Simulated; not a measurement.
Input file for the program: R-CCSD(T)/cc-pVDZ on BFH4O (SMILES BF.O), a point of a bond scan (R = 1.376 Å).

Input:
```yaml
crystal:
  periodic: [false, false, false]
  atoms:
    - {symbol: B, position_ang: [-0.69712148, 0.24214872, 0.15347662]}
    - {symbol: H, position_ang: [-0.93346097, 0.39114783, 1.32104340]}
    - {symbol: H, position_ang: [-1.54976694, -0.17853158, -0.57952617]}
    - {symbol: F, position_ang: [0.15679436, 1.16836710, -0.40105240]}
    - {symbol: O, position_ang: [0.34632678, -1.19622151, 0.24625223]}
    - {symbol: H, position_ang: [1.12413546, -0.97129229, 0.77640151]}
    - {symbol: H, position_ang: [0.66293638, -1.39759941, -0.64584812]}
basis:
  gaussian:
    orbitals: cc-pVDZ
    pivot_positions_ang: [[-0.69712148, 0.24214872, 0.15347662], [-0.93346097, 0.39114783, 1.32104340], [-1.54976694, -0.17853158, -0.57952617], [0.15679436, 1.16836710, -0.40105240], [0.34632678, -1.19622151, 0.24625223], [1.12413546, -0.97129229, 0.77640151], [0.66293638, -1.39759941, -0.64584812]]
magnetization: {spin_polarized: false}
correlation: {method: ccsd_t, electrons: outside_noble_gas}
scf: {lower_state_search: off}
output: {orbitals: {seedname: ./end}}
```

The head of its log:

```
WARN dft: RAYON_NUM_THREADS=1 ignored (pool sized by the plan → 1); use --threads N
Functional definition: HF
these checks for a lower state are left out or cut short: stability, starts, cluster_reference, orbital_swaps, neighbouring_geometries, increment
integrals: 0.03 GiB planned
635 factors; integrals over basis functions are off by at most 4.2e-4 eV
mean field: 0.10 GiB planned
mean field evaluation 1: about -5477.3883 eV, gradient 3.1e1 eV
mean field evaluation 2: about -5477.3886 eV, gradient 3.1e1 eV
mean field evaluation 4: about -5479.3588 eV, gradient 2.6e0 eV
mean field evaluation 8: about -5479.3816 eV, gradient 5.8e-2 eV
mean field -5479.38165240 eV, -201.3635616676 hartree, gradient 1.6e-6 eV, S^2 0.000000; 0 other end points of the search recorded, 0 dependent functions left out
3 core orbitals not correlated
reference -5479.38165240 eV, -201.3635616676 hartree; 10, 10 occupied and 49, 49 virtual orbitals, 635 factors
```

Question: What total energy does the run end on?

Answer: -201.8865 hartree (reference determinant -201.3636, T1 diagnostic 0.011).
